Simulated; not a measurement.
By single points with B3LYP-D3(BJ)/def2-SVP it is the lowest of the spin states computed. This state lies 0.80 eV below the relaxed state of multiplicity 3. The geometry has D3h symmetry (within 0.05 Å) and had no frequency check at the DFT level, so a distortion to lower symmetry isn't ruled out.

B3LYP has the VWN-RPA correlation part, as in Gaussian. 

**bora-[2]triangulene (central B), multiplicity 1 `C1=CC2=CC=CC3=CC=CC(=C1)B23` (charge 0, multiplicity 1)**

Computed with B3LYP-D3(BJ)/def2-SVP.

```yaml
HOMO: -5.40 eV
dipole_moment: 0.00 D
LUMO: -3.45 eV
HOMO–LUMO gap: 1.96 eV
total_energy: -487.2338 Ha
```

```xyz
22

C     -2.4632    -1.4225    -0.0002
C     -2.4952    -0.0156    -0.0011
C     -1.3058     0.7537    -0.0012
C     -1.2348     2.1685    -0.0021
C     -0.0004     2.8445    -0.0019
C      1.2341     2.1687    -0.0010
C      1.3056     0.7540     0.0001
C      2.4954    -0.0149     0.0012
C      2.4636    -1.4219     0.0021
C      1.2611    -2.1531     0.0021
C      0.0002    -1.5077     0.0010
C     -1.2606    -2.1536     0.0009
B      0.0000     0.0000     0.0000
H     -3.4093    -1.9688    -0.0003
H     -3.4771     0.4762    -0.0019
H     -2.1519     2.7727    -0.0029
H     -0.0004     3.9369    -0.0027
H      2.1510     2.7732    -0.0011
H      3.4771     0.4773     0.0013
H      3.4097    -1.9681     0.0029
H      1.3261    -3.2494     0.0030
H     -1.3253    -3.2499     0.0016
```
